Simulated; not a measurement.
Starting geometry of a relaxation: Al(Me)(OiPr), ligands placed rigidly round Al1: bent 90.

```xyz
16

Al     1.4012     0.2530    -1.9036
C      2.8472     0.2530    -0.4576
H      2.7613    -0.6152     0.1996
H      2.8161     1.1452     0.1735
H      3.8389     0.2141    -0.9185
O      0.2309     0.2530    -0.7333
C     -0.7643     0.2594     0.2556
C     -0.7909    -1.0905     0.9660
C     -2.1173     0.5787    -0.3748
H     -0.5094     1.0462     0.9814
H     -1.0156    -1.8784     0.2496
H     -1.5451    -1.0931     1.7496
H      0.1815    -1.2942     1.4097
H     -2.0736     1.5427    -0.8766
H     -2.3685    -0.1855    -1.1093
H     -2.8926     0.6115     0.3886
```
Charge 0, spin multiplicity 2.

Method: PBE0/def2-TZVP, unrestricted.

After 34 energy evaluations the energy has fallen by 13.4 kcal/mol and the intended bonds are there, in a shape that is bent, 115°. The end point (C1): very flat minimum (lowest mode 12 cm⁻¹; its symmetry is not resolved).

Final geometry:
Bonds (Å): Al1–C2 1.969, Al1–O6 1.693, C2–H3 1.095, C2–H4 1.095, C2–H5 1.091, O6–C7 1.401, C7–C8 1.518, C7–C9 1.518, C7–H10 1.100, C8–H11 1.094, C8–H12 1.093, C8–H13 1.091, C9–H14 1.093, C9–H15 1.094, C9–H16 1.093; angles (°): C2–Al1–O6 114.5, Al1–C2–H3 109.2, Al1–C2–H4 109.2, Al1–C2–H5 112.9, H3–C2–H4 107.8, H3–C2–H5 108.8, H4–C2–H5 108.8, Al1–O6–C7 144.0, O6–C7–C8 109.4, O6–C7–C9 112.0, O6–C7–H10 107.2, C8–C7–C9 111.8, C8–C7–H10 108.1, C9–C7–H10 108.2, C7–C8–H11 110.3, C7–C8–H12 110.9, C7–C8–H13 110.3, H11–C8–H12 108.4, H11–C8–H13 108.3, H12–C8–H13 108.5, C7–C9–H14 110.8, C7–C9–H15 110.5, C7–C9–H16 110.9, H14–C9–H15 108.2, H14–C9–H16 108.2, H15–C9–H16 108.2.

Another start of this set ends 0.47 kcal/mol lower at this level (bent, 115°; that end against this one: another conformation, Al–O–C–C torsions 118/119° against 7/118°; Cs). At the end point <S²> = 0.75. Bonds are judged by distance (1.2 times the sum of covalent radii, 1.32 for bridging hydrogen, 1.5 where pieces are held stiffly; atoms across a flat four-ring of two O, N, S or halogen bridges, and doubly bridged s-block atoms, are not joined).
